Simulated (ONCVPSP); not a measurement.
# Cutoff test, molybdenum (Mo), ONCV

```json
{
 "Element": "molybdenum (Mo)",
 "Generator": "ONCVPSP 4.0.1",
 "Type": "optimised norm-conserving Vanderbilt (ONCV)",
 "Functional": "PBE",
 "Relativity": "fully relativistic",
 "Frozen core": "[Kr]",
 "Valence charge": "6",
 "Reference configuration": "4d5 5s1",
 "Partial waves": "5s: rc 2.55 bohr, ncon 5, nbas 9, qcut 3.3 1/bohr, 3 projectors, debl 1.6 Ha; p scattering state at 0.15 Ha: rc 2.75 bohr, ncon 5, nbas 9, qcut 3 1/bohr, 2 projectors, debl 3.6 Ha; 4d: rc 1.50 bohr, ncon 3, nbas 8, qcut 7.4 1/bohr, 2 projectors, debl 3.9 Ha",
 "Local potential": "polynomial inside 1.35 bohr (lpopt 5, dvloc0 0 Ha)",
 "Core correction": "none"
}
```

Open shells are filled in proportion to 2j + 1.

Question: For each optimised wave give the share of its norm inside rc, the residual kinetic energy above qcut (Ha) and the cutoffs (Ha) for errors of 10, 1, 0.1 and 0.01 mHa per electron.

Answer:

| wave | norm inside rc | residual KE | 10 mHa | 1 mHa | 0.1 mHa | 0.01 mHa |
| --- | --- | --- | --- | --- | --- | --- |
| 5s | 0.219 | 4.5e-04 | 1.4 | 2.9 | 27.7 | 34.9 |
| s projector 2 | 0.145 | 2.0e-04 | 3.8 | 4.7 | 5.9 | 10.3 |
| s projector 3 | 0.119 | 1.1e-02 | 5.5 | 8.2 | 26.7 | 53.3 |
| p projector 1 j=3/2 | 0.085 | 6.9e-04 | 0.6 | 2.6 | 28.7 | 34.5 |
| p projector 2 j=3/2 | 0.168 | 1.3e-01 | 17.4 | 41.7 | 46.9 | 55.8 |
| p projector 1 j=1/2 | 0.121 | 9.5e-04 | 0.5 | 4.2 | 29.6 | 35.0 |
| p projector 2 j=1/2 | 0.173 | 1.3e-01 | 17.3 | 41.7 | 46.9 | 55.9 |
| 4d j=5/2 | 0.360 | 1.0e-05 | 14.5 | 19.5 | 23.6 | 27.7 |
| d projector 2 j=5/2 | 0.103 | 1.7e-04 | 18.7 | 24.0 | 28.8 | 71.8 |
| 4d j=3/2 | 0.371 | 1.2e-05 | 14.7 | 19.7 | 23.8 | 27.9 |
| d projector 2 j=3/2 | 0.104 | 1.9e-04 | 18.8 | 24.2 | 29.2 | 85.3 |

The occupied waves need 20 Ha and 28 Ha for 1 and 0.1 mHa. Note: ghosts flagged at negative energy: s at -141.4 eV; GHOST(+) flagged for s at 43.7 eV, p3/2 at 47.4 eV, p1/2 at 49.1 eV. A true bound ghost makes a file unfit for plane-wave use. 1 of 4 tests not solved or not reliable.

Cost: the ONCVPSP run behind this took 5.9 s (wall time) on one thread (processor not recorded).
